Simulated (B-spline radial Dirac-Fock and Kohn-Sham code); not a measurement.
Method: Dirac-Fock orbitals of the configuration average with a finite nucleus. Computed with a radial B-spline solver.

**Question.** This computed X-ray form factor belongs to an atom or ion in its tabulated ground configuration. Which?

```
sin θ/λ (Å⁻¹)      f₀
         0.15  11.737
         0.45  10.066
          0.5   9.724
          0.6   9.046
          0.9   7.259
            1   6.757
          1.1   6.291
            2   3.098
            3   1.628
```

**Answer.** Fe¹⁴⁺, with 12 electrons in [Ne] 3s2. f₀ tends to the number of electrons as s goes to zero, which the first rows give only roughly, and the rate of fall reflects the nuclear charge, 26.

**Question.** This computed X-ray form factor belongs to an atom or ion in its tabulated ground configuration. Which?

| sin θ/λ (Å⁻¹) | f₀ |
| --- | --- |
| 0.1 | 39.841 |
| 0.12 | 39.772 |
| 0.28 | 38.784 |
| 0.63 | 34.456 |
| 0.77 | 32.215 |
| 2.65 | 12.734 |
| 4 | 7.455 |
| 4.91 | 5.656 |
| 6.03 | 4.637 |

**Answer.** At⁴⁵⁺, with 40 electrons in [Kr] 4d4. f₀ tends to the number of electrons as s goes to zero, which the first rows give only roughly, and the rate of fall reflects the nuclear charge, 85.

**Question.** This computed X-ray form factor belongs to an atom or ion in its tabulated ground configuration. Which?

```
sin θ/λ (Å⁻¹)      f₀
          0.2  49.627
         0.25  48.370
          0.6  35.919
            1  23.586
          1.6  15.802
            2  13.141
          2.5  10.180
            3   7.822
            4   5.364
```

**Answer.** Yb¹⁸⁺, with 52 electrons in [Kr] 4d10 4f6. f₀ tends to the number of electrons as s goes to zero, which the first rows give only roughly, and the rate of fall reflects the nuclear charge, 70.

**Question.** This computed X-ray form factor belongs to an atom or ion in its tabulated ground configuration. Which?

```
sin θ/λ (Å⁻¹)      f₀
         0.07  70.553
         0.17  64.809
         0.21  61.978
         0.49  44.167
         0.75  33.056
         0.93  27.405
         2.16  12.953
         3.29   7.575
         5.02   4.626
```

**Answer.** W²⁺, with 72 electrons in [Xe] 4f14 5d4. f₀ tends to the number of electrons as s goes to zero, which the first rows give only roughly, and the rate of fall reflects the nuclear charge, 74.
